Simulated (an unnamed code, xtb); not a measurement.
One start relaxed at several levels (xtb for GFN2-xTB, else the unnamed code in def2-TZVP; the unnamed code runs restricted): H8O2Si3 (intended: SMILES O[SiH2][SiH2][SiH2]O), positions of O1 and Si3 exchanged.

```xyz
13

O      0.8685     0.2722     0.2067
Si    -0.5976    -1.0371     1.2649
Si    -0.0224    -1.3856     2.8436
Si     0.0982     0.7160    -1.8411
O     -1.4315     1.4850    -1.7231
H      0.7971    -1.9223     2.6983
H     -1.8900    -0.3419     1.3550
H     -0.7660    -2.2889     0.5118
H      2.1631    -0.4176     0.1086
H      1.0304     1.5288     0.9526
H     -0.0445    -0.5428    -2.5872
H      1.0429     1.5992    -2.5408
H     -1.2483     2.3351    -1.2494
```
Charge 0, spin multiplicity 1.

Bonds are judged by distance (1.2 times the sum of covalent radii, 1.32 for bridging hydrogen, 1.5 where pieces are held stiffly; atoms across a flat four-ring of two O, N, S or halogen bridges, and doubly bridged s-block atoms, are not joined).

```tsv
level	first stationary point	lowering from it (kcal/mol)	final structure	point group	O–Si bonds (Å)	Si–Si bonds (Å)	O–H bonds (Å)	lowest mode (cm⁻¹)	rough cost (core-s, shared machine)
GFN2-xTB	minimum of the loosely bound pieces	0.0	complex of H4O2Si + H4Si2 (closest contact H···H 1.8 Å), O[SiH2]O.[SiH][SiH3]	C1	1.600 to 1.659	2.268	0.953 to 0.961	35	-
PBE	minimum of the loosely bound pieces	0.0	complex of H4O2Si + H4Si2 (closest contact H···H 1.9 Å)	C1	1.656 to 1.665	2.257	0.970 to 0.976	22	600
PBE0	minimum of the loosely bound pieces	0.0	[?]	C1	[?]	[?]	[?]	26	1000
```

Question: Estimate the withheld PBE0 entries.

Answer: 
- PBE0, final structure: complex of H4O2Si + H4Si2 (closest contact H···H 2.0 Å); the pieces are O[SiH2]O and H2Si(μ-H)SiH, in which one hydrogen bridges the Si–Si bond
- PBE0, O–Si bonds (Å): 1.638 to 1.646
- PBE0, Si–Si bonds (Å): 2.238
- PBE0, O–H bonds (Å): 0.959 to 0.962

Distances between the pieces and their soft modes are only loosely converged.
GFN2-xTB: Another start of this set ends 19.1 kcal/mol lower at this level (the intended structure, SMILES O[SiH2][SiH2][SiH2]O; C1).
PBE: Another start of this set ends 40.8 kcal/mol lower at this level (the intended structure, SMILES O[SiH2][SiH2][SiH2]O; C1).
PBE0: Another start of this set ends 44.2 kcal/mol lower at this level (the intended structure, SMILES O[SiH2][SiH2][SiH2]O; C1).
